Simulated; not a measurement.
Reactions of CH8ClNSi2 (`N[SiH2]C[SiH2]Cl`).

Program: an electronic-structure code. Geometries: PBE0-D4/def2-TZVP. ΔE: electronic, gas phase. CCSD(T)/CBS is the MP2 limit (def2-TZVPP, def2-QZVPP) plus CCSD(T) − MP2 in def2-TZVPP, frozen cores. This one scheme is used for every species. DFT in def2-TZVPP. Triplets are unrestricted, without spin–orbit coupling. For Se outer-core shells are correlated without core-valence functions, which leaves a few kJ/mol of doubt a bond. Scalar relativity is left out up to krypton. Each species was taken in one conformer, which may not be the lowest. Close contacts that the SMILES don't draw, and that count in the energies: Cl···B 2.15 Å in `BC(F)Cl`; Cl···B 2.10 Å in `BC(F)(Cl)[SiH2]N`.

```json
{"reaction": "`N[SiH2]C[SiH2]Cl` + `BN[SiH2][SiH3]` → `BN([SiH2][SiH3])[SiH2]Cl` + `C[SiH2]N`", "B2PLYP (kJ/mol)": "-42"}
{"reaction": "`N[SiH2]C[SiH2]Cl` + `BC(F)Cl` → `BC(F)(Cl)[SiH2]N` + `C[SiH2]Cl`", "B2PLYP (kJ/mol)": "6"}
{"reaction": "`N[SiH2]C[SiH2]Cl` → `[CH2]` (triplet) + `N[SiH2][SiH2]Cl`", "B2PLYP (kJ/mol)": "485"}
{"reaction": "`N[SiH2]C[SiH2]Cl` + `[SiH3][SeH]` → `N[SiH2][Se][SiH3]` + `C[SiH2]Cl`", "B2PLYP (kJ/mol)": "-72"}
{"reaction": "`N[SiH2]C[SiH2]Cl` + CH₄ → `C[SiH2]C[SiH2]Cl` + NH₃", "B2PLYP (kJ/mol)": "55"}
{"reaction": "`N[SiH2]C[SiH2]Cl` + acetylene → `C#C[SiH2]N` + `C[SiH2]Cl`", "B2PLYP (kJ/mol)": "-44"}
{"reaction": "`N[SiH2]C[SiH2]Cl` + `N[Si](O)(F)F` → `N[SiH2]O[Si](N)(F)F` + `C[SiH2]Cl`", "B2PLYP (kJ/mol)": "-128"}
{"reaction": "`N[SiH2]C[SiH2]Cl` + HCl → `Cl[SiH2]C[SiH2]Cl` + NH₃", "B2PLYP (kJ/mol)": "-52"}
{"reaction": "`N[SiH2]C[SiH2]Cl` + `C=C(F)[SiH3]` → `C=C(F)[SiH2]N` + `[SiH3]C[SiH2]Cl`", "B2PLYP (kJ/mol)": "-5"}
{"reaction": "`N[SiH2]C[SiH2]Cl` + H₂O → `N[SiH2]CO` + `[SiH3]Cl`", "B2PLYP (kJ/mol)": "115"}
```

(1) Give the CCSD(T)/CBS values in the same order. (An estimate is asked.)

Largest T1 diagnostic: 0.013, for `BN[SiH2][SiH3]`.

Answers

(1) The program gave: -44, 7, 497, -72, 52, -35, -122, -52, -3, 129 kJ/mol.

Wall-clock times of runs on species here (2 to 15 atoms): PBE0-D4/def2-TZVPP single point (26 runs), 0.2 to 13 s each on 2 to 4 threads, plus one NVIDIA H100 GPU for 4 of the runs; PBE0-D4/def2-TZVP vibrational analysis (19 runs), 0.8 s to 3.5 min each on 2 to 4 threads, plus one NVIDIA H100 GPU for one of the runs. They ran on various AMD EPYC, Arm Neoverse and Intel Xeon processors (where recorded). Some hosts and some GPUs were shared, so the times are rough. The program was a development build.
